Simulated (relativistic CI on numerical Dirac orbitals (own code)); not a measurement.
## Inner-shell lines of Ac67+

Computed by Dirac-Coulomb-Breit CI, separate exchange-only KLI orbitals for each configuration, model QED (radiative potential, 1s self-energy scaled to tabulated hydrogen-like ionisation energies), valence Slater integrals scaled by 0.9 (own radial code, finite nucleus).

Configurations in the expansion (outside the closed core 2s2 2p6 3s2 3p6): 1s²3d⁴, 1s3d⁴4p. Levels of other configurations are missing.

The table holds the strongest lines. The upper levels have an inner-shell vacancy. Auger decay, open to those above the ionisation limit, is not computed, and radiative decays to configurations outside the model are missing too. Absolute energies can be off by a few tenths of a per cent, and at this charge the scaling can make term splittings too narrow, so close lines can change order. LS names give the leading component, which can be well under half, for lower levels too. Brackets number the levels in order of energy.

```
  E (eV)               Upper            Lower   A (s⁻¹)  gA (s⁻¹)
107098.2   1s3d⁴4p ³I°7 [62]  1s²3d⁴ ¹I6 [11]  1.64e+15  2.47e+16
107108.9  1s3d⁴4p ³I°7 [140]  1s²3d⁴ ³H6 [22]  1.65e+15  2.47e+16
107421.6  1s3d⁴4p ³G°5 [121]   1s²3d⁴ ³F4 [3]  2.34e+15  2.57e+16
107422.8  1s3d⁴4p ³G°4 [134]   1s²3d⁴ ³F3 [5]  3.14e+15  2.82e+16
107427.5  1s3d⁴4p ⁵D°3 [191]   1s²3d⁴ ⁵D2 [6]  3.31e+15  2.32e+16
107428.8  1s3d⁴4p ⁵F°5 [203]   1s²3d⁴ ³H4 [8]  2.54e+15  2.80e+16
107429.8  1s3d⁴4p ³F°4 [266]  1s²3d⁴ ³F4 [17]  3.15e+15  2.84e+16
107431.2  1s3d⁴4p ³G°5 [268]  1s²3d⁴ ³F4 [17]  3.26e+15  3.58e+16
107431.3  1s3d⁴4p ¹I°6 [224]  1s²3d⁴ ¹I6 [11]  2.45e+15  3.18e+16
107431.3  1s3d⁴4p ¹F°3 [280]  1s²3d⁴ ¹D2 [18]  3.38e+15  2.36e+16
107431.6  1s3d⁴4p ³H°5 [247]  1s²3d⁴ ³G4 [14]  3.16e+15  3.48e+16
107432.3  1s3d⁴4p ³I°7 [228]  1s²3d⁴ ¹I6 [11]  3.08e+15  4.62e+16
107436.2  1s3d⁴4p ⁵F°4 [305]  1s²3d⁴ ³F3 [21]  2.89e+15  2.60e+16
107436.5  1s3d⁴4p ⁵F°5 [302]  1s²3d⁴ ⁵D4 [20]  3.21e+15  3.53e+16
107439.7  1s3d⁴4p ³F°4 [343]  1s²3d⁴ ³D3 [26]  2.98e+15  2.68e+16
107440.3  1s3d⁴4p ³H°6 [324]  1s²3d⁴ ³G5 [23]  1.88e+15  2.44e+16
107440.5  1s3d⁴4p ³I°7 [323]  1s²3d⁴ ³H6 [22]  3.13e+15  4.69e+16
107441.2  1s3d⁴4p ¹H°5 [366]  1s²3d⁴ ¹G4 [28]  3.20e+15  3.52e+16
107445.3  1s3d⁴4p ³G°5 [381]  1s²3d⁴ ³F4 [32]  3.57e+15  3.93e+16
107448.4  1s3d⁴4p ³F°4 [384]  1s²3d⁴ ³F4 [32]  2.78e+15  2.50e+16
```

The run behind this needed 0.79 s (wall time) on one thread (processor not recorded).
